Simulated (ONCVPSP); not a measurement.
# Scattering properties, ONCV potential for Be

ONCVPSP 4.0.1 input, shortened (lines: element, Z, core and valence counts, functional; n l f; lmax; l rc ep ncon nbas qcut; lloc lpopt rc5 dvloc0; l nproj debl; icmod fcfact rcfact), BLYP, scalar-relativistic:

```
  Be 4.00    0    3  -106131      upf
    1    0    2.00
    2    0    1.75
    2    1    0.25
    2
    0    0.95    0.00    4    8   11.60
    1    4.00    0.00    4    7    3.20
    2    3.95    0.06    5    8    2.30
    4    3    0.80    0.00
    0    2    3.50
    1    2    2.90
    2    2    2.90
    0    0.00    0.00
```

The phase is arctan(r·R′/R) of the radial function R(r), unwrapped; energies in Ha, scanned from -5 to 5 Ha. A pole is an energy at which the radial function vanishes at the test radius. The pseudo phase is shifted by a multiple of π to meet the all-electron one at the reference energy, and phase errors are pseudo minus all-electron; the curves can meet again beyond the range given. Levels narrower than the energy grid can be missing from the lists of poles.

Q: For each channel, where are the poles, and over which energies does the pseudopotential scatter like the atom?

A:

| channel | radius (bohr) | reference energy (Ha) | poles, all-electron | poles, pseudo | unbroken range about the reference energy with phases within 0.05 rad | phase error 1 Ha above the reference energy (rad) |
| --- | --- | --- | --- | --- | --- | --- |
| s | 0.96 | -0.21 | -3.42 | -3.42 | the whole range | +0.000 |
| p | 4.07 | -0.08 | 0.03, 0.98, 2.56, 4.79 | 0.06, 1.36, 2.55, 4.65 | -0.1 to 0.0 | +0.409 |
| d | 4.02 | 0.06 | 0.64, 1.98, 3.96 | 0.62, 1.71, 3.61 | below 0.8 | -1.767 |

Phases in the d channel:

```csv
E (Ha),all-electron,pseudo
-4.96,1.486,1.486
-4.72,1.483,1.484
-4.48,1.481,1.481
-4.24,1.478,1.478
-4.00,1.475,1.475
-3.76,1.472,1.472
-3.52,1.468,1.469
-3.28,1.464,1.465
-3.04,1.460,1.460
-2.80,1.455,1.455
-2.56,1.449,1.450
-2.32,1.442,1.443
-2.08,1.435,1.435
-1.84,1.425,1.426
-1.60,1.414,1.414
-1.36,1.399,1.400
-1.12,1.380,1.380
-0.88,1.353,1.353
-0.64,1.312,1.312
-0.40,1.239,1.240
-0.16,1.069,1.070
0.08,0.315,0.316
0.32,-1.176,-1.176
0.56,-1.511,-1.520
0.80,-1.690,-1.758
1.04,-2.105,-3.818
1.28,-4.215,-4.552
1.52,-4.556,-4.664
1.76,-4.656,-4.723
2.00,-4.718,-4.773
2.24,-4.778,-4.833
2.48,-4.875,-4.942
2.72,-5.263,-5.400
2.96,-7.399,-7.399
3.20,-7.694,-7.712
3.44,-7.774,-7.809
3.68,-7.817,-7.872
3.92,-7.849,-7.940
4.16,-7.878,-8.057
4.40,-7.913,-8.497
4.64,-7.967,-10.337
4.88,-8.102,-10.728
```

The ONCVPSP run behind this needed 4.2 s of wall time on one thread (processor not recorded).
